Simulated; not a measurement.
A set of 12 reactions (isomerisation), with CCSD(T)/CBS values in kJ/mol:

```tsv
reaction	ΔE
`O=C[SiH2][SiH3]` → `O[SiH]1C[SiH2]1`	-107.8
`C=C[SiH2][SiH](F)F` → `F[SiH](F)/C=C\[SiH3]`	-13.1
`C[O][ZnH]` → `O[CH2][ZnH]`	85.3
`BC(=O)OC` → `BOC1CO1`	-13.6
`O/C=N/CF` → `NC1(F)CO1`	67.9
`[CH3][Al]1[SiH2][SiH2]1` → `[SiH3][Al]1[CH2][SiH2]1`	38.2
`C=CCC#CC` → `CC=C=C=CC`	24.8
`BNCCN` → `CN(C)BN`	-120.0
`FC1NC[SiH2]S1` → `F[SiH]1CN1CS`	-27.4
`C#CC[SiH2]F` → `F[SiH]1C=CC1`	-80.0
`C=CN=C` → `C1=NCC1`	22.4
`C=N[SiH2][TeH]` → `N=C([SiH3])[TeH]`	128.8
```

Gas-phase electronic energies from the program, PBE0-D4/def2-TZVP geometries. CBS: MP2 limit from def2 TZ/QZ plus the TZ coupled-cluster correction, frozen cores. This one scheme is used for every species. Double bonds are as drawn, so ΔE can hold a change between cis and trans. Functionals use def2-TZVPP. B3LYP here is the variant with VWN-RPA as its local correlation; programs differ in this. def2 core potentials past Kr. For Te outer-core shells are correlated without core-valence functions, which leaves a few kJ/mol of doubt a bond. Scalar relativity is left out up to krypton. Each species was taken in one conformer, which may not be the lowest. Close contacts that the SMILES don't draw, and that count in the energies: H···Si 1.63 Å in `O[SiH]1C[SiH2]1`.

Q: Give the mean, mean absolute and largest difference (level minus CCSD(T)/CBS, kJ/mol) for: PBE-D4, r2SCAN-D4, PBE0-D4, B3LYP-D4, ωB97M-V, PBE, r2SCAN, PBE0, B3LYP, MP2/def2-TZVPP, SCS-MP2/def2-TZVPP, MP2/def2-QZVPP, MP2/CBS(def2), CCSD/CBS(def2). (An estimate is asked.)

A: Computed: 
| level | mean | mean absolute | largest |
| --- | --- | --- | --- |
| PBE-D4 | -1.9 | 10.8 | -35.3 |
| r2SCAN-D4 | -2.0 | 7.1 | -31.4 |
| PBE0-D4 | -3.1 | 8.8 | -20.1 |
| B3LYP-D4 | 3.1 | 8.7 | -22.1 |
| ωB97M-V | -2.9 | 4.6 | -10.0 |
| PBE | -1.4 | 10.7 | -35.7 |
| r2SCAN | -2.0 | 7.2 | -31.5 |
| PBE0 | -2.7 | 8.7 | -20.5 |
| B3LYP | 4.0 | 9.9 | 24.0 |
| MP2/def2-TZVPP | -2.4 | 4.8 | -9.3 |
| SCS-MP2/def2-TZVPP | 0.9 | 5.1 | 11.1 |
| MP2/def2-QZVPP | -2.7 | 5.5 | -13.2 |
| MP2/CBS(def2) | -2.6 | 5.6 | -15.8 |
| CCSD/CBS(def2) | 0.7 | 2.2 | 7.1 |

The largest T1 diagnostic in the set is 0.018, for `BC(=O)OC` (customary mark 0.02).

CCSD(T)/CBS is a level of theory with its own doubt, and the functionals carry their triple-zeta basis error, so these figures describe this set and don't rank the functionals.

Wall-clock times of runs on species here (7 to 14 atoms): PBE-D4/def2-TZVPP single point (24 runs), 1.8 to 10 s each on 2 to 4 threads, plus one NVIDIA H100 GPU for 5 of the runs; r2SCAN-D4/def2-TZVPP single point (24 runs), 2.5 to 11 s each on 2 to 4 threads, plus one NVIDIA H100 GPU for 5 of the runs; PBE0-D4/def2-TZVP relaxation (24 runs), 13 to 85 s each on 2 to 4 threads, plus one NVIDIA H100 GPU for 6 of the runs; PBE0-D4/def2-TZVP vibrational analysis (13 runs), 59 s to 4.2 min each on 2 to 4 threads. They ran on various AMD EPYC, Arm Neoverse and Intel Xeon processors (where recorded). Some hosts and some GPUs were shared, so the times are rough. The program was a development build.
